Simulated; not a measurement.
Species: SiBr4, charge 0, singlet. SiBr4 (tetrabromosilane, SMILES Br[Si](Br)(Br)Br).
B3LYP-D3(BJ)/def2-TZVP minimum from the program:
```
Si
Br 1 2.2089
Br 1 2.2089 2 109.47
Br 1 2.2089 2 109.47 3 120.00
Br 1 2.2089 2 109.47 3 -120.00
```
Charge 0, spin multiplicity 1.

Property: atomisation energy (electronic, to ground-state atoms), in kJ/mol. UHF or UKS for unpaired electrons; spin-orbit terms are left out. Cores are frozen in correlated methods (noble-gas shells, and filled d and f shells in the p block). No relativity. CBS(X,Y): correlation extrapolated as X^-3, Hartree-Fock from the larger set. A bracket is a step between two methods taken in the basis named. Spin-orbit terms, left out, reach several kcal/mol for Br and I, and more for heavier atoms.

CCSD(T)/CBS(def2-TZVPP,def2-QZVPP) + [CCSDT(Q) - CCSD(T)]/def2-SVP gives 1374.7 kJ/mol.

Problem. How far off this value is PBE/def2-TZVPD, in which direction, and which of these levels come nearer: r2SCAN/def2-TZVPD, B3LYP/def2-TZVPD, wB97M-V/def2-TZVPD, CCSD(T)/CBS(def2-TZVPP,def2-QZVPP)?

Solution. PBE gives 1377.9 kJ/mol, 3.2 kJ/mol above it. Differences of the others: r2SCAN/def2-TZVPD 22.0; B3LYP/def2-TZVPD -96.9; wB97M-V/def2-TZVPD -20.5; CCSD(T)/CBS(def2-TZVPP,def2-QZVPP) -1.3 kJ/mol. Nearer than PBE: CCSD(T)/CBS(def2-TZVPP,def2-QZVPP).
